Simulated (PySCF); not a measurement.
Ga(H)(OH)2(OH2) (GaH5O3), SMILES O.[OH][GaH][OH] (of its parts, which are bonded in the computed structure), neutral, multiplicity 1.

Coordinates come from a PBE0-D3(BJ)/def2-SVP optimisation. The structure was generated by enumeration; whether it is a known compound was not checked. One conformer was computed; it need not be the lowest.

Calculation: TDDFT-B3LYP/def2-SVPD in PySCF.

Vertical excitations. Gas-phase values at a fixed geometry. State labels are in the subgroup Cs.

Task: List the lowest excited states. (An estimate is asked for; the answer gives what the named calculation found.)

Result: 
```csv
state,symmetry,energy (eV),λ (nm),f,main pairs
S1,A",6.55,189,0.011,HOMO−1→LUMO 94 %
S2,A',6.70,185,0.082,HOMO→LUMO 90 %
S3,A',7.12,174,0.005,HOMO→LUMO+1 88 %
S4,A',7.19,172,0.074,"HOMO−1→LUMO+2 42 %, HOMO−2→LUMO 37 %, HOMO→LUMO+1 9 %, HOMO→LUMO 8 %"
S5,A",7.19,172,0.007,"HOMO−1→LUMO+1 48 %, HOMO→LUMO+2 40 %, HOMO−3→LUMO 8 %"
S6,A',7.44,167,0.034,"HOMO−2→LUMO 49 %, HOMO−1→LUMO+2 47 %"
S7,A",7.51,165,0.072,"HOMO−1→LUMO+1 46 %, HOMO→LUMO+2 38 %, HOMO−3→LUMO 9 %"
S8,A",7.63,162,0.001,"HOMO−3→LUMO 73 %, HOMO→LUMO+2 15 %"
S9,A',7.84,158,0.063,"HOMO−2→LUMO+1 76 %, HOMO→LUMO+3 18 %"
S10,A",7.88,157,0.014,"HOMO−2→LUMO+2 73 %, HOMO−1→LUMO+3 13 %"
T1,A',6.26,198,0,HOMO→LUMO 85 %
T2,A",6.27,198,0,HOMO−1→LUMO 85 %
T3,A',6.67,186,0,"HOMO−2→LUMO 60 %, HOMO−1→LUMO+2 25 %"
T4,A",6.87,180,0,"HOMO−1→LUMO+1 71 %, HOMO→LUMO+2 17 %"
```
Triplets are in the Tamm–Dancoff approximation, which puts them higher than full response would, so one can lie above its singlet here.
